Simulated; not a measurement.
The numbers below are computed, except where a source is named.
All-electron atom: Bk60+ in [Kr] 4d1. Level of theory: non-relativistic Kohn-Sham, LDA (Slater exchange, Perdew-Wang correlation), spin-unpolarised, spherical densities, point nucleus; relativity is left out, which matters for an element this heavy (a radial shooting solver on a logarithmic mesh with Libxc functionals).

Unscreened Slater integrals over Kohn-Sham orbitals (eV).

\begin{tabular}{lr}
integral & value \\ \hline
F0(4d,4d) & 85.501 \\
F2(4d,4d) & 43.546 \\
F4(4d,4d) & 29.769 \\
F0(4d,4p) & 83.137 \\
F2(4d,4p) & 42.254 \\
G1(4d,4p) & 50.283 \\
G3(4d,4p) & 32.815 \\
F0(4d,4s) & 82.258 \\
G2(4d,4s) & 37.860 \\
F0(4d,3d) & 108.63 \\
F2(4d,3d) & 33.680 \\
F4(4d,3d) & 17.192 \\
G0(4d,3d) & 10.369 \\
G2(4d,3d) & 13.579 \\
G4(4d,3d) & 10.843 \\
F0(4p,4p) & 81.321 \\
F2(4p,4p) & 42.282 \\
F0(4p,4s) & 80.521 \\
G1(4p,4s) & 53.742 \\
F0(4p,3d) & 103.22 \\
F2(4p,3d) & 29.788 \\
G1(4p,3d) & 9.5717 \\
G3(4p,3d) & 9.7113 \\
F0(4s,4s) & 79.817 \\
F0(4s,3d) & 101.10 \\
G2(4s,3d) & 8.9559 \\
F0(3d,3d) & 190.40 \\
F2(3d,3d) & 98.518 \\
F4(3d,3d) & 63.745 \\
\end{tabular}

Derived for the open shells (J is the average intra-shell exchange parameter used in DFT+U). 4d: Racah B = F2/49 - 5 F4/441 = 0.5512 eV, C = 35 F4/441 = 2.363 eV, C/B = 4.29, F4/F2 = 0.684, J = (F2 + F4)/14 = 5.237 eV.

Timing: the run behind this took 0.08 s of wall time on one thread (processor not recorded).
